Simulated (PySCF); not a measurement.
## First hyperpolarisability: SMILES C#CC1=CC=CC12CCC2, C$_{10}$H$_{10}$

Cartesian coordinates in Å; atom numbers follow the order of the lines, from 1:
```xyz
20

C     2.806    1.501    0.813
C     2.076    0.541    0.653
C     1.172   -0.529    0.470
C     1.444   -1.850    0.295
C     0.192   -2.581    0.148
C    -0.839   -1.714    0.233
C    -0.321   -0.327    0.445
C    -0.933    0.745   -0.507
C    -1.949    1.106    0.588
C    -1.008    0.449    1.610
H     3.465    2.337    0.953
H     2.441   -2.292    0.269
H     0.120   -3.659   -0.006
H    -1.901   -1.954    0.161
H    -1.298    0.390   -1.482
H    -0.205    1.555   -0.667
H    -2.891    0.548    0.476
H    -2.191    2.169    0.728
H    -0.301    1.177    2.035
H    -1.436   -0.155    2.422
```

Computed with PySCF 2.14.0, quadratic response CAM-B3LYP/aug-cc-pVDZ first hyperpolarisability, Taylor convention, gas phase. Geometry: PBE0-D3(BJ)/def2-SVP.

Task: What is the first hyperpolarisability, and how does it disperse?

Result: In au, Taylor convention; the vector part is βᵢ = ⅓ Σⱼ (βᵢⱼⱼ + βⱼᵢⱼ + βⱼⱼᵢ); β∥ is 3/5 of the vector part along the dipole, the dipole points from − to +:
| process | λ (nm) | β vector norm | β∥ | β HRS | depolarisation ratio |
| --- | --- | --- | --- | --- | --- |
| static β(0;0,0) | ∞ | 219.8 | 116.8 | 99.9 | 3.84 |
| second harmonic β(−2ω;ω,ω) | 1907 | 236.7 | 125.1 | 107.2 | 3.87 |
| Pockels β(−ω;ω,0) | 1907 | 225.2 | 119.5 | – | – |
| second harmonic β(−2ω;ω,ω) | 1064 | 282.3 | 147.0 | 127.1 | 3.93 |
| Pockels β(−ω;ω,0) | 1064 | 237.9 | 125.7 | – | – |

Task: Which lowest excitations, dipole and polarisabilities go with it?

Result: S1 4.16 eV (f = 0.188); S2 5.20 eV (f = 0.000); S3 5.46 eV (f = 0.007); dipole 0.88 D; isotropic α 117.2 au static, 117.8 au at 1907 nm, 119.0 au at 1064 nm, 119.5 au at 953.5 nm, 125.5 au at 532 nm.

Run time: the PySCF run behind this (20 atoms in its input) took 87 s (wall time) on one thread of Intel Xeon 6975P-C, with a peak memory of 1.5 GiB. The host was shared, so the time is rough.
